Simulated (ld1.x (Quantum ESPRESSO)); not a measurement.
# berkelium TM: all-electron and pseudo phase curves

- Element: berkelium (Bk)
- Generator: ld1.x (Quantum ESPRESSO) 7.5
- Type: norm-conserving Troullier–Martins (Kleinman–Bylander form)
- Functional: PBE
- Relativity: scalar-relativistic
- Frozen core: [Xe] 4f14
- Valence charge: 29
- Reference configuration: 5d10 5f9 6s2 6p6 6d0 7s2 7p0
- Partial waves: 6p (bound): rc 2.50 bohr; 5d (bound): rc 0.90 bohr; 5f (bound): rc 1.05 bohr; 6s (bound): rc 1.60 bohr
- Local potential: the s channel
- Core correction: none

Occupied shells without a wave of their own: 7s. They enter only through the test configuration that unscreens the potential.

The phase is arctan(r·u′/u) with u = r·R(r), unwrapped; energies in Ry, scanned from -11 to 5 Ry. A pole is an energy at which the radial function vanishes at the test radius. The pseudo phase is shifted by a multiple of π to meet the all-electron one at the reference energy, and phase errors are pseudo minus all-electron; the curves can meet again beyond the range given. Levels narrower than the energy grid can be missing from the lists of poles.

Q: For each channel, where are the poles, and over which energies does the pseudopotential scatter like the atom?

A:

| channel | radius (bohr) | reference energy (Ry) | poles, all-electron | poles, pseudo | unbroken range about the reference energy with phases within 0.05 rad | phase error 1 Ry above the reference energy (rad) |
| --- | --- | --- | --- | --- | --- | --- |
| s | 2.70 | -4.00 | -3.92, 3.51 | -3.92, 3.06 | below -0.3 | -0.001 |
| p | 2.70 | -1.74 | -1.38 | -1.38, 4.89 | below 0.8 | -0.004 |
| d | 2.70 | -8.92 | 1.45 | 1.75 | below -0.6 | +0.000 |
| f | 2.70 | -0.26 | -0.14 | -0.14 | the whole range | +0.001 |

Phases in the f channel:

| E (Ry) | all-electron | pseudo |
| --- | --- | --- |
| -11.00 | 1.462 | 1.462 |
| -10.76 | 1.461 | 1.461 |
| -10.52 | 1.460 | 1.460 |
| -10.28 | 1.459 | 1.459 |
| -10.04 | 1.458 | 1.458 |
| -9.80 | 1.456 | 1.456 |
| -9.56 | 1.455 | 1.455 |
| -9.32 | 1.454 | 1.454 |
| -9.08 | 1.452 | 1.452 |
| -8.84 | 1.451 | 1.451 |
| -8.60 | 1.449 | 1.449 |
| -8.36 | 1.448 | 1.448 |
| -8.12 | 1.446 | 1.446 |
| -7.88 | 1.444 | 1.444 |
| -7.64 | 1.442 | 1.442 |
| -7.40 | 1.441 | 1.441 |
| -7.16 | 1.439 | 1.439 |
| -6.92 | 1.437 | 1.437 |
| -6.68 | 1.434 | 1.434 |
| -6.44 | 1.432 | 1.432 |
| -6.20 | 1.430 | 1.430 |
| -5.96 | 1.427 | 1.427 |
| -5.72 | 1.425 | 1.425 |
| -5.48 | 1.422 | 1.422 |
| -5.24 | 1.419 | 1.419 |
| -5.00 | 1.415 | 1.415 |
| -4.76 | 1.412 | 1.412 |
| -4.52 | 1.409 | 1.409 |
| -4.28 | 1.405 | 1.405 |
| -4.04 | 1.400 | 1.400 |
| -3.80 | 1.396 | 1.396 |
| -3.56 | 1.391 | 1.391 |
| -3.32 | 1.385 | 1.385 |
| -3.08 | 1.379 | 1.379 |
| -2.84 | 1.373 | 1.373 |
| -2.60 | 1.365 | 1.365 |
| -2.36 | 1.357 | 1.357 |
| -2.12 | 1.347 | 1.347 |
| -1.88 | 1.336 | 1.336 |
| -1.64 | 1.322 | 1.322 |
| -1.40 | 1.304 | 1.304 |
| -1.16 | 1.280 | 1.280 |
| -0.92 | 1.244 | 1.244 |
| -0.68 | 1.171 | 1.171 |
| -0.44 | 0.867 | 0.868 |
| -0.20 | -1.456 | -1.455 |
| 0.04 | -1.729 | -1.729 |
| 0.28 | -1.811 | -1.811 |
| 0.52 | -1.867 | -1.867 |
| 0.76 | -1.921 | -1.921 |
| 1.00 | -1.984 | -1.983 |
| 1.24 | -2.067 | -2.064 |
| 1.48 | -2.184 | -2.180 |
| 1.72 | -2.369 | -2.361 |
| 1.96 | -2.678 | -2.662 |
| 2.20 | -3.159 | -3.132 |
| 2.44 | -3.677 | -3.650 |
| 2.68 | -4.037 | -4.016 |
| 2.92 | -4.250 | -4.236 |
| 3.16 | -4.382 | -4.371 |
| 3.40 | -4.470 | -4.460 |
| 3.64 | -4.532 | -4.524 |
| 3.88 | -4.579 | -4.571 |
| 4.12 | -4.616 | -4.609 |
| 4.36 | -4.646 | -4.639 |
| 4.60 | -4.672 | -4.665 |
| 4.84 | -4.695 | -4.688 |

The calculation behind this took 4.6 s on one thread (processor not recorded).
